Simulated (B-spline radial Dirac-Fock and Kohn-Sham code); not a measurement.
**X-ray scattering factor of Cm³⁰⁺**

System: curium as Cm³⁰⁺, [Kr] 4d10 4f14 5s2 5p4.

Input of the calculation (task.json; shells as n, l, electrons):

```json
{"items": [{
  "Z": 96,
  "q": 30,
  "cfg": [[1, 0, 2], [2, 0, 2], [2, 1, 6], [3, 0, 2], [3, 1, 6], [3, 2, 10], [4, 0, 2], [4, 1, 6], [4, 2, 10], [4, 3, 14], [5, 0, 2], [5, 1, 4]],
  "A": 247,
  "rrms": 5.8153,
  "do": ["scatter"],
  "s": [0.0, 0.1, 0.12, 0.14, 0.16, 0.19, 0.23, 0.27, 0.32, 0.37, 0.44, 0.52, 0.61, 0.72, 0.85, 1.01, 1.19, 1.4, 1.65, 1.95, 2.3, 2.72, 3.2],
  "pz": [0, 0.1, 0.2, 0.3, 0.4, 0.5, 0.6, 0.8, 1.0, 1.2, 1.4, 1.6, 1.8, 2.0, 2.5, 3.0, 4.0, 5.0, 7.0, 10.0, 15.0, 20.0, 30.0, 40.0, 60.0, 100.0],
  "hv_scatter": [1000, 2000, 5000, 10000, 17479.3, 30000, 100000, 500000]
}]}
```

Command: `python xray_run.py task.json out`

Method: relativistic Hartree-Fock (Dirac-Fock) wave functions, averaged over the configuration. Computed with an atomic code on a B-spline grid. f₀ is the Fourier transform of the spherical electron density, S the Waller-Hartree incoherent function, and s = sin θ/λ.

```
s (Å⁻¹)      f₀       S
      0  66.000   0.000
    0.1  65.512   0.419
   0.12  65.299   0.600
   0.14  65.050   0.811
   0.16  64.764   1.050
   0.19  64.269   1.459
   0.23  63.493   2.089
   0.27  62.593   2.803
   0.32  61.308   3.790
   0.37  59.870   4.858
   0.44  57.646   6.438
   0.52  54.885   8.304
   0.61  51.618  10.409
   0.72  47.570  12.923
   0.85  42.936  15.756
   1.01  37.710  18.989
   1.19  32.623  22.267
    1.4  27.741  25.666
   1.65  23.222  29.271
   1.95  19.306  33.167
    2.3  16.290  37.287
   2.72  14.013  41.631
    3.2  12.153  45.643
```

f₀ starts at the number of electrons, 66, and has fallen to half at s ≈ 1.18 Å⁻¹. The sum of ⟨r²⟩ over the electrons is 6.671 bohr².
